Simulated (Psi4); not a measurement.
Cl$_{4}$SW, singlet, at a GFN2-xTB geometry (here a trigonal bipyramid with S axial, whereas the real molecule is a square pyramid with S at the apex, so the dipole moment is that of the wrong shape) (core potentials on W).

Input for Psi4:
```
memory 2 GB

molecule {
0 1
W     0.05136557   -0.02213398    0.05443562
S     1.49823173   -0.64560426    1.58777894
Cl   -1.46040727    0.62930529   -1.54769376
Cl    0.27309176    2.15259903    0.49173666
Cl    1.19778788   -0.92365033   -1.63163749
Cl   -1.64416414   -1.15427854    0.95625937
}

set {
  basis def2-tzvp
}

energy('b3lyp')
print_variables()
```

Question: What does this run give for the number of basis functions, dipole moment?

Answer: 
The number of basis functions is 225 and the dipole moment is 0.84 D.

Question: Roughly what does it cost on one core?

Answer: around 25 core-seconds (rough).
